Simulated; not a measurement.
Coupled-cluster diagnostics for MgMe(nPr) (C₄H₁₀Mg).

Geometry of the singlet (PBE-D4/def2-SVP):

Cartesian coordinates in Å:
```
C -0.595 -0.608 -3.635
C 0.197 0.776 0.289
C 0.117 -0.302 1.388
C 0.409 0.223 2.800
Mg -0.197 0.104 -1.689
H -1.565 -1.149 -3.690
H 0.187 -1.315 -3.988
H -0.644 0.214 -4.382
H -0.510 1.605 0.534
H 1.206 1.253 0.312
H 0.826 -1.132 1.165
H -0.891 -0.778 1.388
H -0.310 1.022 3.083
H 0.343 -0.577 3.569
H 1.426 0.664 2.858
```

Correlated methods freeze 5 core orbitals; core or outer-core shells of Mg are correlated, in sets that lack core-valence functions.

Q: Estimate the CCSD(T) correlation energy, the shares of MP2 and (T), T1 and the reference's ⟨S²⟩ for: charge 0, singlet, own geometry in def2-SVP; and the rough time on 4 threads of Arm Neoverse N1 on a shared host.

A: 
```tsv
state	basis	correlation (eV)	MP2 share (%)	(T) share (%)	T1	⟨S²⟩ (pure)	wall time
charge 0, singlet, own geometry	def2-SVP	-19.480	88.2	2.9	0.008	0.00 (0.00)	24 s
```
Customary marks for T1 are 0.02 (closed shells), 0.045 (open shells) and about 0.05 (3d metals). T1 stays under 0.02 throughout.
